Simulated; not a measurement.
Single points on TiCpCl2(PH3) (C₅H₈Cl₂PTi).

```yaml
crystal:
  periodic: [false, false, false]
  atoms:
    - {symbol: Ti, position_ang: [0.193371, 0.705041, -0.677190]}
    - {symbol: C, position_ang: [-0.174024, -0.740409, 1.208750]}
    - {symbol: C, position_ang: [-0.992738, 0.413346, 1.344423]}
    - {symbol: C, position_ang: [-0.137791, 1.545253, 1.421588]}
    - {symbol: C, position_ang: [1.213630, 1.083352, 1.334980]}
    - {symbol: C, position_ang: [1.185524, -0.331267, 1.208463]}
    - {symbol: H, position_ang: [-0.530309, -1.769720, 1.137418]}
    - {symbol: H, position_ang: [-2.082725, 0.435062, 1.338554]}
    - {symbol: H, position_ang: [-0.461483, 2.584094, 1.499604]}
    - {symbol: H, position_ang: [2.110045, 1.705001, 1.335352]}
    - {symbol: H, position_ang: [2.053490, -0.976823, 1.072892]}
    - {symbol: Cl, position_ang: [2.053288, 0.616571, -1.987089]}
    - {symbol: Cl, position_ang: [-1.391168, 1.910065, -1.765961]}
    - {symbol: P, position_ang: [-0.606516, -1.387447, -1.835726]}
    - {symbol: H, position_ang: [0.130510, -2.600890, -1.764285]}
    - {symbol: H, position_ang: [-0.659862, -1.259096, -3.245470]}
    - {symbol: H, position_ang: [-1.903233, -1.932133, -1.626313]}
basis:
  gaussian: {orbitals: def2-TZVP, initial_orbitals: start.molden}
magnetization: {spin_polarized: true, initial_magnetization: 1}
hamiltonian: {xc: r2scan, dispersion: d4}
scf: {omitted_lower_state_checks: [starts]}
output: {forces: true, orbitals: {seedname: orbitals}}
```

The file start.molden holds the orbitals of an earlier run on this structure, at another level or in another basis.

```sh
$ dft run in.yaml --threads 4 --pin off --events-out ev --progress --plain --max-ram 6963MiB
```

Shortened log:

```
Functional definition: r2SCAN
2447 factors; their error is unknown
mean field evaluation 1: about -62766.2925 eV, gradient 8.1e0 eV
mean field evaluation 2: about -62766.4191 eV, gradient 2.0e-1 eV
mean field evaluation 4: about -62766.3590 eV, gradient 4.7e-3 eV
mean field evaluation 8: about -62766.3590 eV, gradient 2.2e-5 eV
mean field -62766.35899647 eV, -2306.6211485540 hartree, gradient 2.2e-5 eV, S^2 0.756481; 0 other end points of the search recorded, 0 dependent functions left out
reference -62766.35901561 eV, -2306.6211492574 hartree; 55, 54 occupied and 304, 305 virtual orbitals, 2447 factors
Total energy: -62766.52637925 eV, -2306.6272997578 hartree
Atom 0 at     0.193371     0.705041    -0.677190 Å, force    -0.025660    -0.149865    -0.011099 eV/Å
Atom 1 at    -0.174024    -0.740409     1.208750 Å, force    -0.019809    -0.056755     0.048997 eV/Å
Atom 2 at    -0.992738     0.413346     1.344423 Å, force    -0.050240     0.006568     0.010059 eV/Å
Atom 3 at    -0.137791     1.545253     1.421588 Å, force    -0.056786     0.077277     0.039715 eV/Å
Atom 4 at     1.213630     1.083352     1.334980 Å, force     0.093760     0.017604     0.031685 eV/Å
Atom 5 at     1.185524    -0.331267     1.208463 Å, force     0.045023    -0.012016    -0.005274 eV/Å
Atom 6 at    -0.530309    -1.769720     1.137418 Å, force     0.118740     0.342637     0.007884 eV/Å
Atom 7 at    -2.082725     0.435062     1.338554 Å, force     0.366885    -0.013513    -0.001156 eV/Å
Atom 8 at    -0.461483     2.584094     1.499604 Å, force     0.115227    -0.352990    -0.024013 eV/Å
Atom 9 at     2.110045     1.705001     1.335352 Å, force    -0.305720    -0.206276     0.001671 eV/Å
Atom 10 at     2.053490    -0.976823     1.072892 Å, force    -0.297442     0.211053     0.046797 eV/Å
Atom 11 at     2.053288     0.616571    -1.987089 Å, force     0.111623     0.044326    -0.079965 eV/Å
Atom 12 at    -1.391168     1.910065    -1.765961 Å, force    -0.081363     0.115601    -0.079438 eV/Å
Atom 13 at    -0.606516    -1.387447    -1.835726 Å, force    -0.082520    -0.212863    -0.115529 eV/Å
Atom 14 at     0.130510    -2.600890    -1.764285 Å, force    -0.100142     0.154149    -0.012869 eV/Å
Atom 15 at    -0.659862    -1.259096    -3.245470 Å, force     0.000582    -0.029289     0.171368 eV/Å
Atom 16 at    -1.903233    -1.932133    -1.626313 Å, force     0.167842     0.064351    -0.028833 eV/Å
Dipole moment:    -0.261659    -0.806361     0.513344 e Å
Checks for a lower state left out: starts
```

Run time 50 s (4 threads of Arm Neoverse V1 on a shared host), peak host memory 1.1 GiB.

As the first input, with `hamiltonian: {xc: {name: BHLYP}, dispersion: d4}`, `output: {orbitals: {seedname: orbitals}}` (abridged; 3.4 min):

```
Functional definition: BHLYP
mean field -62767.77833833 eV, -2306.6733084054 hartree, gradient 1.7e-5 eV, S^2 0.754837
Total energy: -62768.59701446 eV, -2306.7033941981 hartree
Checks for a lower state left out: starts
```

Geometry: r2SCAN-D4/def2-SVP.

No other spin state of charge 0 was run.
